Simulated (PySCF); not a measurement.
Spinor energies of Bk(78+) (berkelium, charge +78)

Start: [Ar] 3d1; 3d5/2 filled at m_j = +5/2. Calculated with PySCF 2.14 in an even-tempered Gaussian basis (15 s from 31 bohr⁻², ratio 2.8; 13 p from 41 bohr⁻², ratio 2.8; 8 d from 41 bohr⁻², ratio 2.8; 3 f from 120 bohr⁻², ratio 3): generalised Hartree-Fock with the X2C-1e Hamiltonian and a Gaussian nucleus; one run each with spin-orbit coupling (SO) screened by Boettger's factors, then bare. This is a chosen level, not necessarily the ground level.

```json
{"spinor shell": "1s1/2", "electrons": "2", "ε, screened SO (eV)": "-139250.7", "ε, bare SO (eV)": "-139245.9", "weight of nominal j (bare SO)": "1.000", "rms radius, bare SO (bohr)": "0.0140"}
{"spinor shell": "2s1/2", "electrons": "2", "ε, screened SO (eV)": "-32144.5", "ε, bare SO (eV)": "-32143.3", "weight of nominal j (bare SO)": "1.000", "rms radius, bare SO (bohr)": "0.0566"}
{"spinor shell": "2p1/2", "electrons": "2", "ε, screened SO (eV)": "-31313.5", "ε, bare SO (eV)": "-31424.4", "weight of nominal j (bare SO)": "1.000", "rms radius, bare SO (bohr)": "0.0469"}
{"spinor shell": "3s1/2", "electrons": "2", "ε, screened SO (eV)": "-12523.6", "ε, bare SO (eV)": "-12523.3", "weight of nominal j (bare SO)": "1.000", "rms radius, bare SO (bohr)": "0.140"}
{"spinor shell": "3p1/2", "electrons": "2", "ε, screened SO (eV)": "-12184.3", "ε, bare SO (eV)": "-12212.8", "weight of nominal j (bare SO)": "1.000", "rms radius, bare SO (bohr)": "0.131"}
{"spinor shell": "3p3/2", "electrons": "4", "ε, screened SO (eV)": "-10845.0", "ε, bare SO (eV)": "-10838.3", "weight of nominal j (bare SO)": "1.000", "rms radius, bare SO (bohr)": "0.149"}
{"spinor shell": "3d5/2", "electrons": "1", "ε, screened SO (eV)": "-10213.2", "ε, bare SO (eV)": "-10201.3", "weight of nominal j (bare SO)": "1.000", "rms radius, bare SO (bohr)": "0.130"}
```

Q: Where does 2p3/2 lie, and what is the 2p spin-orbit splitting (bare SO)?

A: At -26229.4 eV, 5195.0 eV above 2p1/2.

```json
{"quantity": "E (hartree)", "screened SO": "-24595.16939", "bare SO": "-24600.60129"}
{"quantity": "M_J", "screened SO": "5/2", "bare SO": "5/2"}
{"quantity": "⟨J²⟩", "screened SO": "8.750", "bare SO": "8.750"}
{"quantity": "⟨L²⟩", "screened SO": "6.205", "bare SO": "6.215"}
{"quantity": "⟨S²⟩", "screened SO": "0.955", "bare SO": "0.965"}
```

Each row is a mean over spinors that exchange with the open shell spreads, by up to 37.175 eV (3p3/2).

Breit and QED terms are absent; they matter most for the inner s and p1/2 levels.

Densities and radii are taken from the X2C orbitals without a picture-change correction, which distorts them close to the nucleus.
